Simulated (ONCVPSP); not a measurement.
## Fr (Z = 87): one change to an ONCV potential, before and after

- Element: francium (Fr)
- Generator: ONCVPSP 4.0.1
- Type: optimised norm-conserving Vanderbilt (ONCV)
- Functional: PBE
- Relativity: non-relativistic
- Frozen core: [Xe] 4f14 5d10
- Valence charge: 9
- Reference configuration: 6s2 6p6 7p1
- Partial waves: 6s: rc 3.15 bohr, ncon 4, nbas 8, qcut 4.9 1/bohr, 2 projectors, debl 2.8 Ha; 6p+7p: rc 3.75 bohr, ncon 5, nbas 9, qcut 4.1 1/bohr, 2 projectors; d scattering state at 0.2 Ha: rc 3.40 bohr, ncon 4, nbas 7, qcut 2.7 1/bohr, 1 projector
- Local potential: polynomial inside 2.90 bohr (lpopt 5, dvloc0 0 Ha)
- Core correction: Teter function, fcfact 3.25, rcfact 1.6

In the d channel the program set the typed energies aside and used 0.050 Ha.

Change: s: rc 3.86. In the s channel the program set the typed energies aside and used -0.874, 0.050 Ha. In the d channel the program set the typed energies aside and used 0.050 Ha.

Cutoffs: the cutoffs (Ha) at which the residual kinetic energy of the hardest occupied pseudo-wave falls to 1 and 0.1 mHa per electron; they do not see the model core or the augmentation charge, which bear on the density cutoff. Errors are all-electron minus pseudo energies relative to the spin-unpolarised reference configuration.

Q: What does the change do?

A: The potential gets neither clearly harder nor softer (6.4 Ha and 7.9 Ha → 6.4 Ha and 7.8 Ha); the lowest positive-energy flag moves from none to s at 13.1 eV; of the 4 tests that both files solve, the error grows in 0 and shrinks in 3 by more than 15 % and 0.3 meV (median size 9.0 → 0.4 meV); neither file shows a bound ghost. That the errors move this way runs against the usual rule that smaller radii transfer better.

| quantity | base | changed |
| --- | --- | --- |
| cutoff, loose | 6.4 Ha | 6.4 Ha |
| cutoff, tight | 7.9 Ha | 7.8 Ha |
| bound ghosts | none | none |
| GHOST(+) flags under 300 eV | none | s at 13.1 eV |
| error for 6s2 6p6 7s1 7p0, meV [ΔE -1.16 eV] | -11 | +0.4 |
| error for 6s2 6p6 7p0, meV [ΔE 2.42 eV] | -0.1 | -0.1 |
| error for 6s2 6p6 7s0.5 7p0, meV [ΔE 0.21 eV] | -7.0 | +0.4 |
| error for 6s2 6p5 7s1 7p0, meV [ΔE 15.39 eV] | -69 | -36 |
| p: phases at 3.82 bohr within 0.05 rad from the reference energy up to (Ha; the scan ends near 5) | 2.3 | 2.3 |
| d: phases at 3.45 bohr within 0.05 rad from the reference energy up to (Ha; the scan ends near 5) | 0.9 | 0.9 |
| rms error of d²Exc/dni dnj with the model core, mHa | 2.05 | 2.01 |

Two timed runs behind this took 6.3 s of wall time each, on one thread (processor not recorded).
